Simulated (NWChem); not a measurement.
System: AlPH6; SMILES of its parts P.[AlH3]

Input file for NWChem:

```
start job
memory heap 200 mb stack 900 mb global 1100 mb
geometry units angstroms noautosym nocenter noautoz
  Al     0.001733     1.388317     0.005962
  H     -0.050841     1.702099     1.575695
  H      1.403940     1.522221    -0.757413
  H     -1.350315     1.507459    -0.845607
  P      0.003564    -1.142155     0.204044
  H      1.058490    -1.774012     0.909766
  H      0.040475    -1.920564    -0.980378
  H     -1.091975    -1.775225     0.843600
end
basis spherical
  Al library 6-31g*
  H library 6-31g*
  P library 6-31g*
end
dft
  xc hfexch
  iterations 150
  mulliken
end
task dft energy
esp
  recalculate
  probe 0.07
  range 0.3
  factor 1.0
  spacing 0.02
end
task esp
```

Output (shortened):

```
             Northwest Computational Chemistry Package (NWChem) 7.3.0
             --------------------------------------------------------

                             Geometry "geometry" -> ""
                             -------------------------

 Output coordinates in angstroms (scale by  1.889725989 to convert to a.u.)

  No.       Tag          Charge          X              Y              Z
 ---- ---------------- ---------- -------------- -------------- --------------
    1 Al                  13.0000     0.00173300     1.38831700     0.00596200
    2 H                    1.0000    -0.05084100     1.70209900     1.57569500
    3 H                    1.0000     1.40394000     1.52222100    -0.75741300
    4 H                    1.0000    -1.35031500     1.50745900    -0.84560700
    5 P                   15.0000     0.00356400    -1.14215500     0.20404400
    6 H                    1.0000     1.05849000    -1.77401200     0.90976600
    7 H                    1.0000     0.04047500    -1.92056400    -0.98037800
    8 H                    1.0000    -1.09197500    -1.77522500     0.84360000

 Effective nuclear repulsion energy (a.u.)      86.3800216850

  xc_inp: hfexch multiplicative factor not found.

                                 NWChem DFT Module
                                 -----------------

 Summary of "ao basis" -> "ao basis" (spherical)
 ------------------------------------------------------------------------------
       Tag                 Description            Shells   Functions and Types
 ---------------- ------------------------------  ------  ---------------------
 Al                          6-31g*                  8       18   4s3p1d
 H                           6-31g*                  2        2   2s
 P                           6-31g*                  8       18   4s3p1d

            General Information
            -------------------
          SCF calculation type: DFT
          Wavefunction type:  closed shell.
          No. of atoms     :     8
          No. of electrons :    34
           Alpha electrons :    17
            Beta electrons :    17
          Charge           :     0
          Spin multiplicity:     1
          Use of symmetry is: off; symmetry adaption is: off
          Maximum number of iterations: 150
          AO basis - number of functions:    48
                     number of shells:    28
          Convergence on energy requested:  1.00D-06
          Convergence on density requested:  1.00D-05
          Convergence on gradient requested:  5.00D-04

              XC Information
              --------------
                     Hartree-Fock (Exact) Exchange  1.000

      Superposition of Atomic Density Guess
      -------------------------------------

 Sum of atomic energies:        -585.47817280

      Non-variational initial energy
      ------------------------------

 Total energy =    -585.912266
 1-e energy   =    -982.752622
 2-e energy   =     310.460335
 HOMO         =      -0.342565
 LUMO         =       0.044475

     ---------------------------------------------
      Total Density - Mulliken Population Analysis
     ---------------------------------------------

    Atom       Charge   Shell Charges
 -----------   ------   -------------------------------------------------------
    1 Al  13    12.73   2.00  2.00  5.97  0.91  1.15  0.27  0.32  0.12
    2 H    1     1.19   0.48  0.71
    3 H    1     1.19   0.48  0.71
    4 H    1     1.19   0.48  0.71
    5 P   15    15.09   2.00  2.00  5.98  1.12  2.33  0.51  1.08  0.07
    6 H    1     0.87   0.43  0.44
    7 H    1     0.87   0.43  0.44
    8 H    1     0.87   0.43  0.44

   convergence    iter        energy       DeltaE   RMS-Dens  Diis-err
 ---------------- ----- ----------------- --------- --------- ---------
 d= 0,ls=0.0,diis     1   -586.0413235993 -6.72D+02  8.26D-03  1.23D-01
 d= 0,ls=0.0,diis     2   -586.0756910132 -3.44D-02  3.19D-03  8.59D-03
 d= 0,ls=0.0,diis     3   -586.0784863714 -2.80D-03  1.00D-03  6.35D-04
 d= 0,ls=0.0,diis     4   -586.0786964501 -2.10D-04  2.37D-04  1.91D-05
 d= 0,ls=0.0,diis     5   -586.0787044818 -8.03D-06  5.32D-05  7.88D-07
 d= 0,ls=0.0,diis     6   -586.0787047901 -3.08D-07  9.49D-06  2.92D-08

         Total DFT energy =     -586.078704790131
      One electron energy =     -984.000863239509
           Coulomb energy =      354.443974316425
    Exchange-Corr. energy =      -42.901837552090
 Nuclear repulsion energy =       86.380021685043

 Numeric. integr. density =        0.000000000000

                       DFT Final Molecular Orbital Analysis
                       ------------------------------------

 Vector   15  Occ=2.000000D+00  E=-4.295774D-01
              MO Center=  5.7D-03,  8.8D-02,  1.1D-01, r^2= 3.7D+00
   Bfn.  Coefficient  Atom+Function         Bfn.  Coefficient  Atom+Function
  ----- ------------  ---------------      ----- ------------  ---------------
    32      0.473998  5 P  py                36      0.260190  5 P  py
    34      0.256794  5 P  s                 30      0.239267  5 P  s
    28     -0.178194  5 P  py                 6     -0.171515  1 Al s
     8     -0.161516  1 Al py                10     -0.155478  1 Al s
    20     -0.132429  2 H  s                 22     -0.132168  3 H  s

 Vector   16  Occ=2.000000D+00  E=-3.988036D-01
              MO Center=  2.9D-01,  1.5D+00,  5.3D-01, r^2= 2.7D+00
   Bfn.  Coefficient  Atom+Function         Bfn.  Coefficient  Atom+Function
  ----- ------------  ---------------      ----- ------------  ---------------
    20      0.349262  2 H  s                  9      0.314827  1 Al pz
    22     -0.256372  3 H  s                 19      0.249355  2 H  s
    21     -0.183054  3 H  s                  5     -0.139654  1 Al pz
     7     -0.096056  1 Al px                24     -0.093615  4 H  s
    13      0.071896  1 Al pz                16      0.070711  1 Al d  0

 Vector   17  Occ=2.000000D+00  E=-3.987395D-01
              MO Center= -2.9D-01,  1.5D+00, -5.4D-01, r^2= 2.7D+00
   Bfn.  Coefficient  Atom+Function         Bfn.  Coefficient  Atom+Function
  ----- ------------  ---------------      ----- ------------  ---------------
    24      0.350278  4 H  s                  7     -0.315667  1 Al px
    22     -0.255261  3 H  s                 23      0.249938  4 H  s
    21     -0.182172  3 H  s                  3      0.140021  1 Al px
     9     -0.095652  1 Al pz                20     -0.093646  2 H  s
    17     -0.084853  1 Al d  1              11     -0.072118  1 Al px

 Vector   18  Occ=0.000000D+00  E= 1.064992D-01
              MO Center=  1.6D-03,  1.7D+00, -2.1D-02, r^2= 7.0D+00
   Bfn.  Coefficient  Atom+Function         Bfn.  Coefficient  Atom+Function
  ----- ------------  ---------------      ----- ------------  ---------------
    12      1.330565  1 Al py                34      1.070794  5 P  s
    10     -0.543224  1 Al s                 36      0.429830  5 P  py
    30      0.234813  5 P  s                  8      0.179913  1 Al py
    46     -0.165384  7 H  s                 44     -0.163234  6 H  s
    48     -0.163435  8 H  s                 26     -0.117440  5 P  s

 Vector   19  Occ=0.000000D+00  E= 1.278383D-01
              MO Center=  5.7D-02, -8.7D-01,  1.9D-01, r^2= 3.8D+00
   Bfn.  Coefficient  Atom+Function         Bfn.  Coefficient  Atom+Function
  ----- ------------  ---------------      ----- ------------  ---------------
    48      1.029165  8 H  s                 37     -0.836827  5 P  pz
    35      0.814614  5 P  px                46     -0.796935  7 H  s
    22     -0.266599  3 H  s                 44     -0.230630  6 H  s
    33     -0.213027  5 P  pz                20      0.207020  2 H  s
    31      0.207295  5 P  px                13     -0.148297  1 Al pz

[...]

                     NWChem Electrostatic Potential Fit Module
                     -----------------------------------------

 Atom parameters

 Number of atoms is                                    8
 Number of basis functions is                         48

 Grid parameters

 Maximum number of grid points is                  41635
 Number of grid points is                          41634
 Grid range                                     0.300000 nm
 Grid spacing                                   0.020000 nm
 Probe radius                                   0.070000 nm
 Atom radius factor                             1.000000

 Atomic radii

    1    0.100000
   13    0.195000
   15    0.180000
 FASTESP  F
  using M.O. file = ./job.movecs

    Atom              Coordinates                           Charge

                                                  ESP

    1 Al    0.000173    0.138832    0.000596    0.594411
    2 H    -0.005084    0.170210    0.157570   -0.293415
    3 H     0.140394    0.152222   -0.075741   -0.293760
    4 H    -0.135032    0.150746   -0.084561   -0.293960
    5 P     0.000356   -0.114216    0.020404    0.229157
    6 H     0.105849   -0.177401    0.090977    0.018457
    7 H     0.004048   -0.192056   -0.098038    0.020161
    8 H    -0.109198   -0.177523    0.084360    0.018950
                                            ------------
                                                0.000000

 Dipole moment                                  1.765209

 Quadrupole moment Qxx                         -8.864640
                   Qyy                         17.531323
                   Qzz                         -8.666683

 RMS deviation kJ/mol                           0.073068

 RRMS %                                        23.367466
```

Level: Hartree-Fock/6-31G* (spherical d). Geometry: optimised at PBE0/def2-SVP.
